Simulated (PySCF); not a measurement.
# How a change of structure moves an absorption spectrum

Theory: PySCF 2.14.0, density-fitted response routines, TDDFT PBE0/def2-SVPD, vertical, gas phase, core orbitals frozen in the response. Geometries: GFN2-xTB; one conformer of each isolated species. Triplets are in the Tamm–Dancoff approximation. 'Strongest' means the level of largest summed f among the lowest 8 singlets; it needn't be the same kind of state in each.

Parent: `C1=CS[SiH2]1`, with lowest singlet excitation energy 4.31 eV, oscillator strength of the strongest level 0.09, LUMO energy -0.70 eV, mean static polarisability 67.1 au. Its spectrum: 288 nm (f 0.006); 263 nm (f 0.051); 245 nm (f 0.002); 214 nm (f 0.002); 197 nm (f 0.000).

Shifts from the parent:

| change | SMILES | Δ S1 (eV) | Δ f (strongest) | Δ LUMO (eV) | Δ α (au) |
| --- | --- | --- | --- | --- | --- |
| H on C replaced by N=CH2 | C=NC1=C[SiH2]S1 | -0.68 | +0.21 | -1.27 | +25.1 |
| H on C replaced by CH2CF3 | FC(F)(F)CC1=C[SiH2]S1 | +0.11 | -0.03 | -0.13 | +26.1 |
| H on C replaced by CN | N#CC1=C[SiH2]S1 | -0.39 | +0.06 | -1.53 | +16.9 |
| H on C replaced by ethynyl | C#CC1=C[SiH2]S1 | -0.34 | +0.05 | -0.91 | +26.6 |
| H on C replaced by propynyl | CC#CC1=C[SiH2]S1 | -0.25 | +0.08 | -0.60 | +44.5 |
| H on C replaced by N-pyrrolyl | C1=C(n2cccc2)S[SiH2]1 | 0.00 | +0.27 | -0.30 | +56.4 |
| H on C replaced by SCH3 | CSC1=C[SiH2]S1 | -0.15 | +0.09 | 0.00 | +36.4 |
| H on C replaced by CH=NH | [H]/N=C\C1=C[SiH2]S1 | -0.55 | +0.16 | -1.33 | +21.7 |

(1) Predict the same shifts for this change: H on C replaced by N(SiH3)2 (`[SiH3]N([SiH3])C1=C[SiH2]S1`).

Answers

(1) Δ lowest singlet excitation energy -0.31 eV, Δ oscillator strength of the strongest level -0.03, Δ LUMO energy +0.01 eV, Δ mean static polarisability +61.8 au. Spectrum: 310 nm (f 0.002); 271 nm (f 0.003); 252 nm (f 0.065); 246 nm (f 0.000); 225 nm (f 0.000). S1 falls most with H on C replaced by N=CH2 (-0.68 eV), and it rises most with H on C replaced by CH2CF3 (+0.11 eV). S1 is simply the lowest singlet of each species and needn't be the same kind of state throughout. Over these 9 changes the shifts of S1 and of the HOMO–LUMO gap correlate with r = 0.90.

Lowest levels of each derivative:
- `C=NC1=C[SiH2]S1`: 3.63 eV (f 0.048); 4.00 eV (f 0.001); 4.67 eV (f 0.007)
- `FC(F)(F)CC1=C[SiH2]S1`: 4.43 eV (f 0.006); 4.81 eV (f 0.053); 5.01 eV (f 0.001)
- `N#CC1=C[SiH2]S1`: 3.92 eV (f 0.040); 4.41 eV (f 0.006); 4.82 eV (f 0.000)
- `C#CC1=C[SiH2]S1`: 3.97 eV (f 0.044); 4.35 eV (f 0.006); 4.71 eV (f 0.000)
- `CC#CC1=C[SiH2]S1`: 4.07 eV (f 0.052); 4.33 eV (f 0.006); 4.70 eV (f 0.000)
- `C1=C(n2cccc2)S[SiH2]1`: 4.31 eV (f 0.004); 4.39 eV (f 0.057); 4.84 eV (f 0.066)
- `CSC1=C[SiH2]S1`: 4.16 eV (f 0.005); 4.51 eV (f 0.001); 4.70 eV (f 0.094)
- `[SiH3]N([SiH3])C1=C[SiH2]S1`: 4.00 eV (f 0.002); 4.57 eV (f 0.003); 4.92 eV (f 0.065)
- `[H]/N=C\C1=C[SiH2]S1`: 3.76 eV (f 0.039); 4.18 eV (f 0.004); 4.51 eV (f 0.006)

Time and hardware: 10 timed runs behind this (TDDFT PBE0/def2-SVPD; inputs of 8 to 16 atoms) took 13 s to 1.8 min of wall time each (median 40 s), on one thread of various Arm Neoverse processors. The hosts were shared, so the times are rough.
